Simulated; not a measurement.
`C[CH](C)[AlH][NH2]` + `BCl` → `CC(C)BCl` + `[NH2][AlH2]`  (formal exchange of groups at a C–Al bond)

Computed with an electronic-structure code on PBE0-D4/def2-TZVP structures; ΔE is electronic, products minus reactants. CCSD(T)/CBS is the MP2 limit (def2-TZVPP, def2-QZVPP) plus CCSD(T) − MP2 in def2-TZVPP, frozen cores. This one scheme is used for every species. Functionals use def2-TZVPP. HSE06 is defined as in plane-wave codes. Each species was taken in one conformer, which may not be the lowest.

`C[CH](C)[AlH][NH2]`:

Z-matrix (Å, degrees):
```
C
C 1 1.527
H 1 1.094 2 112.3
H 1 1.095 2 111.5 3 120.4
H 1 1.097 2 111.5 3 -120.4
C 2 1.530 1 111.2 3 176.1
Al 2 1.968 1 113.3 3 -57.6
H 2 1.101 1 107.8 3 58.9
H 6 1.096 2 111.5 1 61.5
H 6 1.097 2 111.4 1 -57.6
H 6 1.094 2 112.3 1 -178.0
N 7 1.771 2 119.7 1 2.7
H 7 1.590 2 123.3 1 -176.7
H 12 1.007 7 124.7 2 -179.7
H 12 1.007 7 125.1 2 0.1
```

`BCl`:

```xyz
4

B     0.120    0.057   -0.075
Cl   -1.241   -0.592    0.778
H     1.210   -0.240    0.298
H    -0.089    0.775   -1.001
```

`CC(C)BCl`:

Z-matrix (Å, degrees):
```
C
C 1 1.522
H 1 1.094 2 111.0
H 1 1.092 2 111.9 3 120.8
H 1 1.094 2 110.9 3 -119.5
C 2 1.534 1 111.8 3 56.2
B 2 1.558 1 116.9 3 -175.3
H 2 1.106 1 108.4 3 -60.7
H 6 1.092 2 111.9 1 -177.4
H 6 1.093 2 110.7 1 -56.8
H 6 1.094 2 110.9 1 62.3
Cl 7 1.750 2 122.8 1 4.8
H 7 1.195 2 121.5 1 -176.2
```

`[NH2][AlH2]`:

Cartesian coordinates in Å:
```
N 0.641 0.148 -0.668
Al -0.566 -0.131 0.590
H 0.730 0.997 -1.203
H 1.339 -0.519 -0.955
H -1.588 1.036 0.908
H -0.556 -1.532 1.328
```

(1) Is it downhill or uphill in electronic energy at CCSD(T)/CBS, and by how much? (Estimate.)

(2) What do these levels give: PBE0-D4, BHLYP-D4, ωB97X-V, ωB97M-V, PBE, BLYP, r2SCAN0, HSE06, CAM-B3LYP, RPA@PBE/def2-TZVPP, MP2/def2-TZVPP, MP2/def2-QZVPP? (An estimate is asked.)

Largest T1 diagnostic among the species: 0.012.

Answers

(1) Computed: Downhill: ΔE = -6.7 kcal/mol.

(2) The calculation gave: PBE0-D4 -7.0, BHLYP-D4 -6.8, ωB97X-V -7.2, ωB97M-V -6.9, PBE -6.7, BLYP -5.9, r2SCAN0 -7.3, HSE06 -7.0, CAM-B3LYP -7.2, RPA@PBE/def2-TZVPP -6.2, MP2/def2-TZVPP -6.8, MP2/def2-QZVPP -6.8 kcal/mol.

From BLYP to BHLYP (50 % exact exchange), in def2-TZVPP and without D4, ΔE moves by −1.1 kcal/mol. At CCSD(T), def2-SVP lies −1.2 kcal/mol from the extrapolated value and def2-TZVPP −0.0 kcal/mol.

Wall-clock times of runs on species here (4 to 15 atoms): PBE0-D4/def2-TZVPP single point (4 runs), 0.55 to 7 s each on 2 to 4 threads, plus one NVIDIA H100 GPU for one of the runs; wB97X-V/def2-TZVPP single point (4 runs), 1.5 to 13 s each on 2 to 4 threads, plus one NVIDIA H100 GPU for one of the runs; MP2/def2-QZVPP single point (2 runs), 12 to 30 s each on 2 to 4 threads, plus one NVIDIA H100 GPU for one of the runs; PBE0-D4/def2-TZVP vibrational analysis (4 runs), 3.1 s to 3.3 min each on 2 to 4 threads, plus one NVIDIA H100 GPU for one of the runs. They ran on AMD EPYC 7R13 or Arm Neoverse V1 (where recorded). Some hosts and some GPUs were shared, and the program was a development build.
